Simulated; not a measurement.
Input (B3LYP-D3(BJ)/def2-TZVP):

Input:
```yaml
crystal:
  periodic: [false, false, false]
  atoms:
    - {symbol: C, position_ang: [-1.62950945, -0.07125865, 0.16655530]}
    - {symbol: C, position_ang: [-0.34014450, 0.42158741, -0.50683217]}
    - {symbol: C, position_ang: [0.83720663, -0.46655163, -0.24602425]}
    - {symbol: C, position_ang: [1.93356727, -0.05487453, 0.44270195]}
    - {symbol: O, position_ang: [2.19155257, 1.06932691, 0.95533005]}
    - {symbol: H, position_ang: [-1.88964490, -1.06686868, -0.19635375]}
    - {symbol: H, position_ang: [-2.47062063, 0.59767137, -0.03655792]}
    - {symbol: H, position_ang: [-1.48576724, -0.13012957, 1.24374744]}
    - {symbol: H, position_ang: [-0.08818111, 1.41104058, -0.11829843]}
    - {symbol: H, position_ang: [-0.54429765, 0.52356220, -1.58823808]}
    - {symbol: H, position_ang: [0.78343007, -1.48496325, -0.62182632]}
    - {symbol: H, position_ang: [2.72513302, -0.86372840, 0.54983772]}
basis:
  gaussian:
    orbitals: def2-TZVP
hamiltonian:
  xc: b3lyp
  dispersion: d3bj
total_charge: -1
relax: {f_tol: 0.002, max_steps: 150}
```

Output:

```
Functional definition: B3LYP
integrals: 0.10 GiB planned
1179 factors; their error is unknown
mean field: 0.98 GiB planned
mean field evaluation 1: about -6305.0011 eV, gradient 5.5e1 eV
mean field evaluation 2: about -6296.3669 eV, gradient 8.1e1 eV
mean field evaluation 4: about -6311.8442 eV, gradient 8.0e0 eV
mean field evaluation 8: about -6311.9505 eV, gradient 5.6e-1 eV
mean field evaluation 16: about -6311.9510 eV, gradient 1.1e-4 eV
mean field -6311.95100124 eV, -231.9599209014 hartree, gradient 1.8e-5 eV, S^2 0.000000; 0 other end points of the search recorded, 0 dependent functions left out
the calculation of the forces begins
reference -6311.95127245 eV, -231.9599308684 hartree; 20, 20 occupied and 177, 177 virtual orbitals, 1179 factors
relax step   1: F+E_penalty+E_count = -6312.32220613 eV  Δ(F+E_penalty+E_count) = +0.000e0 eV  max|allowed force component| = 9.572e-1 eV/Å  Δτ_max = 0.0000 Å  (30 SCF iters, accepted)
these checks for a lower state are left out or cut short: starts, cluster_reference, orbital_swaps, neighbouring_geometries, increment
integrals: 0.10 GiB planned
1179 factors; their error is unknown
mean field: 0.98 GiB planned
mean field -6311.97006084 eV, -231.9606213288 hartree, gradient 2.1e-5 eV, S^2 0.000000; 0 other end points of the search recorded, 0 dependent functions left out
the calculation of the forces begins
reference -6311.97033214 eV, -231.9606312991 hartree; 20, 20 occupied and 177, 177 virtual orbitals, 1179 factors
relax step   2: F+E_penalty+E_count = -6312.33925599 eV  Δ(F+E_penalty+E_count) = -1.705e-2 eV  max|allowed force component| = 3.918e-1 eV/Å  Δτ_max = 0.0316 Å  (32 SCF iters, accepted)
these checks for a lower state are left out or cut short: starts, cluster_reference, orbital_swaps, neighbouring_geometries, increment
integrals: 0.10 GiB planned
1179 factors; their error is unknown
mean field: 0.98 GiB planned
mean field evaluation 32: about -6311.9710 eV, gradient 2.1e-5 eV
mean field -6311.97099381 eV, -231.9606556149 hartree, gradient 2.1e-5 eV, S^2 0.000000; 0 other end points of the search recorded, 0 dependent functions left out
the calculation of the forces begins
reference -6311.97126579 eV, -231.9606656099 hartree; 20, 20 occupied and 177, 177 virtual orbitals, 1179 factors
relax step   3: F+E_penalty+E_count = -6312.33937457 eV  Δ(F+E_penalty+E_count) = -1.186e-4 eV  max|allowed force component| = 2.771e-1 eV/Å  Δτ_max = 0.0287 Å  (32 SCF iters, accepted)
these checks for a lower state are left out or cut short: starts, cluster_reference, orbital_swaps, neighbouring_geometries, increment
integrals: 0.10 GiB planned
1179 factors; their error is unknown
mean field: 0.98 GiB planned
mean field -6311.97450859 eV, -231.9607847807 hartree, gradient 2.1e-5 eV, S^2 0.000000; 0 other end points of the search recorded, 0 dependent functions left out
the calculation of the forces begins
reference -6311.97478011 eV, -231.9607947590 hartree; 20, 20 occupied and 177, 177 virtual orbitals, 1179 factors
relax step   4: F+E_penalty+E_count = -6312.34324887 eV  Δ(F+E_penalty+E_count) = -3.874e-3 eV  max|allowed force component| = 5.320e-2 eV/Å  Δτ_max = 0.0156 Å  (32 SCF iters, accepted)
these checks for a lower state are left out or cut short: starts, cluster_reference, orbital_swaps, neighbouring_geometries, increment
integrals: 0.10 GiB planned
1179 factors; their error is unknown
mean field: 0.98 GiB planned
mean field -6311.97474196 eV, -231.9607933570 hartree, gradient 2.0e-5 eV, S^2 0.000000; 0 other end points of the search recorded, 0 dependent functions left out
the calculation of the forces begins
reference -6311.97501332 eV, -231.9608033292 hartree; 20, 20 occupied and 177, 177 virtual orbitals, 1179 factors
relax step   5: F+E_penalty+E_count = -6312.34370631 eV  Δ(F+E_penalty+E_count) = -4.574e-4 eV  max|allowed force component| = 2.372e-2 eV/Å  Δτ_max = 0.0190 Å  (32 SCF iters, accepted)
these checks for a lower state are left out or cut short: starts, cluster_reference, orbital_swaps, neighbouring_geometries, increment
integrals: 0.10 GiB planned
1179 factors; their error is unknown
mean field: 0.98 GiB planned
[...]
reference -6311.97484033 eV, -231.9607969718 hartree; 20, 20 occupied and 177, 177 virtual orbitals, 1179 factors
relax step  14: F+E_penalty+E_count = -6312.34572458 eV  Δ(F+E_penalty+E_count) = -6.400e-5 eV  max|allowed force component| = 1.457e-2 eV/Å  Δτ_max = 0.0053 Å  (33 SCF iters, accepted)
these checks for a lower state are left out or cut short: starts, cluster_reference, orbital_swaps, neighbouring_geometries, increment
integrals: 0.10 GiB planned
1179 factors; their error is unknown
mean field: 0.98 GiB planned
mean field -6311.97451448 eV, -231.9607849973 hartree, gradient 2.0e-5 eV, S^2 0.000000; 0 other end points of the search recorded, 0 dependent functions left out
the calculation of the forces begins
reference -6311.97478463 eV, -231.9607949252 hartree; 20, 20 occupied and 177, 177 virtual orbitals, 1179 factors
relax step  15: F+E_penalty+E_count = -6312.34574816 eV  Δ(F+E_penalty+E_count) = -2.358e-5 eV  max|allowed force component| = 1.737e-2 eV/Å  Δτ_max = 0.0080 Å  (33 SCF iters, accepted)
these checks for a lower state are left out or cut short: starts, cluster_reference, orbital_swaps, neighbouring_geometries, increment
integrals: 0.10 GiB planned
1179 factors; their error is unknown
mean field: 0.98 GiB planned
mean field -6311.97436997 eV, -231.9607796866 hartree, gradient 2.0e-5 eV, S^2 0.000000; 0 other end points of the search recorded, 0 dependent functions left out
the calculation of the forces begins
reference -6311.97463995 eV, -231.9607896082 hartree; 20, 20 occupied and 177, 177 virtual orbitals, 1179 factors
relax step  16: F+E_penalty+E_count = -6312.34579156 eV  Δ(F+E_penalty+E_count) = -4.340e-5 eV  max|allowed force component| = 9.173e-3 eV/Å  Δτ_max = 0.0113 Å  (33 SCF iters, accepted)
these checks for a lower state are left out or cut short: starts, cluster_reference, orbital_swaps, neighbouring_geometries, increment
integrals: 0.10 GiB planned
1179 factors; their error is unknown
mean field: 0.98 GiB planned
mean field evaluation 128: about -6311.9739 eV, gradient 7.4e-3 eV
mean field -6311.97393132 eV, -231.9607635664 hartree, gradient 2.1e-5 eV, S^2 0.000000; 0 other end points of the search recorded, 0 dependent functions left out
the calculation of the forces begins
reference -6311.97420069 eV, -231.9607734655 hartree; 20, 20 occupied and 177, 177 virtual orbitals, 1179 factors
relax step  17: F+E_penalty+E_count = -6312.34584313 eV  Δ(F+E_penalty+E_count) = -5.157e-5 eV  max|allowed force component| = 1.235e-2 eV/Å  Δτ_max = 0.0354 Å  (32 SCF iters, accepted)
these checks for a lower state are left out or cut short: starts, cluster_reference, orbital_swaps, neighbouring_geometries, increment
integrals: 0.10 GiB planned
1179 factors; their error is unknown
mean field: 0.99 GiB planned
mean field -6311.97332387 eV, -231.9607412429 hartree, gradient 2.1e-5 eV, S^2 0.000000; 0 other end points of the search recorded, 0 dependent functions left out
the calculation of the forces begins
reference -6311.97359247 eV, -231.9607511138 hartree; 20, 20 occupied and 177, 177 virtual orbitals, 1179 factors
relax step  18: F+E_penalty+E_count = -6312.34583089 eV  Δ(F+E_penalty+E_count) = +1.223e-5 eV  max|allowed force component| = 2.054e-2 eV/Å  Δτ_max = 0.0447 Å  (32 SCF iters, rejected (line search))
these checks for a lower state are left out or cut short: starts, cluster_reference, orbital_swaps, neighbouring_geometries, increment
integrals: 0.10 GiB planned
1179 factors; their error is unknown
mean field: 0.98 GiB planned
mean field -6311.97364422 eV, -231.9607530156 hartree, gradient 2.1e-5 eV, S^2 0.000000; 0 other end points of the search recorded, 0 dependent functions left out
the calculation of the forces begins
reference -6311.97391320 eV, -231.9607629005 hartree; 20, 20 occupied and 177, 177 virtual orbitals, 1179 factors
relax step  19: F+E_penalty+E_count = -6312.34584770 eV  Δ(F+E_penalty+E_count) = -4.573e-6 eV  max|allowed force component| = 1.652e-2 eV/Å  Δτ_max = 0.0220 Å  (32 SCF iters, accepted)
these checks for a lower state are left out or cut short: starts, cluster_reference, orbital_swaps, neighbouring_geometries, increment
integrals: 0.10 GiB planned
1179 factors; their error is unknown
mean field: 0.99 GiB planned
mean field -6311.97340505 eV, -231.9607442265 hartree, gradient 2.0e-5 eV, S^2 0.000000; 0 other end points of the search recorded, 0 dependent functions left out
the calculation of the forces begins
reference -6311.97367368 eV, -231.9607540984 hartree; 20, 20 occupied and 177, 177 virtual orbitals, 1179 factors
relax step  20: F+E_penalty+E_count = -6312.34587611 eV  Δ(F+E_penalty+E_count) = -2.841e-5 eV  max|allowed force component| = 1.537e-2 eV/Å  Δτ_max = 0.0198 Å  (32 SCF iters, accepted)
these checks for a lower state are left out or cut short: starts, cluster_reference, orbital_swaps, neighbouring_geometries, increment
integrals: 0.10 GiB planned
1179 factors; their error is unknown
mean field: 0.99 GiB planned
mean field -6311.97342595 eV, -231.9607449944 hartree, gradient 2.0e-5 eV, S^2 0.000000; 0 other end points of the search recorded, 0 dependent functions left out
the calculation of the forces begins
reference -6311.97369459 eV, -231.9607548667 hartree; 20, 20 occupied and 177, 177 virtual orbitals, 1179 factors
relax step  21: F+E_penalty+E_count = -6312.34588066 eV  Δ(F+E_penalty+E_count) = -4.550e-6 eV  max|allowed force component| = 8.367e-3 eV/Å  Δτ_max = 0.0012 Å  (33 SCF iters, accepted)
these checks for a lower state are left out or cut short: starts, cluster_reference, orbital_swaps, neighbouring_geometries, increment
integrals: 0.10 GiB planned
1179 factors; their error is unknown
mean field: 0.99 GiB planned
mean field evaluation 160: about -6311.9932 eV, gradient 3.7e-4 eV
mean field -6311.97343688 eV, -231.9607453959 hartree, gradient 2.0e-5 eV, S^2 0.000000; 0 other end points of the search recorded, 0 dependent functions left out
the calculation of the forces begins
reference -6311.97370549 eV, -231.9607552673 hartree; 20, 20 occupied and 177, 177 virtual orbitals, 1179 factors
relax step  22: F+E_penalty+E_count = -6312.34588300 eV  Δ(F+E_penalty+E_count) = -2.338e-6 eV  max|allowed force component| = 2.739e-3 eV/Å  Δτ_max = 0.0013 Å  (33 SCF iters, accepted)
these checks for a lower state are left out or cut short: starts, cluster_reference, orbital_swaps, neighbouring_geometries, increment
integrals: 0.10 GiB planned
1179 factors; their error is unknown
mean field: 0.99 GiB planned
mean field -6311.97342429 eV, -231.9607449335 hartree, gradient 2.0e-5 eV, S^2 0.000000; 0 other end points of the search recorded, 0 dependent functions left out
the calculation of the forces begins
reference -6311.97369290 eV, -231.9607548046 hartree; 20, 20 occupied and 177, 177 virtual orbitals, 1179 factors
relax step  23: F+E_penalty+E_count = -6312.34588375 eV  Δ(F+E_penalty+E_count) = -7.534e-7 eV  max|allowed force component| = 1.224e-3 eV/Å  Δτ_max = 0.0012 Å  (34 SCF iters, accepted)
these checks for a lower state are left out or cut short: starts, cluster_reference, orbital_swaps, neighbouring_geometries, increment
integrals: 0.10 GiB planned
1179 factors; their error is unknown
mean field: 0.99 GiB planned
mean field -6311.97336561 eV, -231.9607427769 hartree, gradient 2.0e-5 eV, S^2 0.000000; 0 other end points of the search recorded, 0 dependent functions left out
the calculation of the forces begins
reference -6311.97363413 eV, -231.9607526448 hartree; 20, 20 occupied and 177, 177 virtual orbitals, 1179 factors
relax step  24: F+E_penalty+E_count = -6312.34588473 eV  Δ(F+E_penalty+E_count) = -9.752e-7 eV  max|allowed force component| = 1.694e-3 eV/Å  Δτ_max = 0.0048 Å  (33 SCF iters, accepted)
these checks for a lower state are left out or cut short: starts, cluster_reference, orbital_swaps, neighbouring_geometries, increment
integrals: 0.10 GiB planned
1179 factors; their error is unknown
mean field: 0.99 GiB planned
mean field -6311.97326722 eV, -231.9607391612 hartree, gradient 2.0e-5 eV, S^2 0.000000; 0 other end points of the search recorded, 0 dependent functions left out
the calculation of the forces begins
reference -6311.97353561 eV, -231.9607490243 hartree; 20, 20 occupied and 177, 177 virtual orbitals, 1179 factors
relax step  25: F+E_penalty+E_count = -6312.34588542 eV  Δ(F+E_penalty+E_count) = -6.872e-7 eV  max|allowed force component| = 1.512e-3 eV/Å  Δτ_max = 0.0074 Å  (33 SCF iters, accepted)
integrals: 0.10 GiB planned
1179 factors; their error is unknown
mean field: 0.99 GiB planned
mean field evaluation 192: about -6311.9733 eV, gradient 2.0e-5 eV
mean field -6311.97326722 eV, -231.9607391612 hartree, gradient 2.0e-5 eV, S^2 0.000000; 1 other end points of the search recorded, 0 dependent functions left out
the calculation of the forces begins
reference -6311.97353561 eV, -231.9607490243 hartree; 20, 20 occupied and 177, 177 virtual orbitals, 1179 factors
Total energy: -6312.34615380 eV, -231.9744424904 hartree
Atom 0 at    -1.581364    -0.028186     0.223053 Å, force    -0.000160     0.000019     0.000129 eV/Å
Atom 1 at    -0.345151     0.390787    -0.595178 Å, force     0.000394     0.000096    -0.000047 eV/Å
Atom 2 at     0.868355    -0.457168    -0.367770 Å, force     0.000392    -0.000371     0.000027 eV/Å
Atom 3 at     1.863793    -0.098421     0.518009 Å, force     0.000235     0.001228     0.000736 eV/Å
Atom 4 at     1.964143     0.940947     1.235380 Å, force    -0.000359    -0.001512    -0.001093 eV/Å
Atom 5 at    -1.871575    -1.057577    -0.011710 Å, force     0.000108     0.000137    -0.000081 eV/Å
Atom 6 at    -2.449309     0.620794     0.032676 Å, force    -0.000055     0.000028     0.000006 eV/Å
Atom 7 at    -1.346756     0.011950     1.288874 Å, force     0.000117    -0.000017    -0.000148 eV/Å
Atom 8 at    -0.091057     1.420195    -0.320179 Å, force    -0.000221    -0.000180    -0.000008 eV/Å
Atom 9 at    -0.632058     0.407031    -1.658755 Å, force    -0.000117     0.000011     0.000176 eV/Å
Atom 10 at     0.949765    -1.412289    -0.880686 Å, force    -0.000134     0.000394     0.000242 eV/Å
Atom 11 at     2.693940    -0.853251     0.580327 Å, force    -0.000199     0.000168     0.000060 eV/Å
Dipole moment:    -0.788957    -0.244329    -0.365580 e Å
```

It need not be the lowest isomer of its formula. Whether it binds its extra electron was not tested at this geometry.
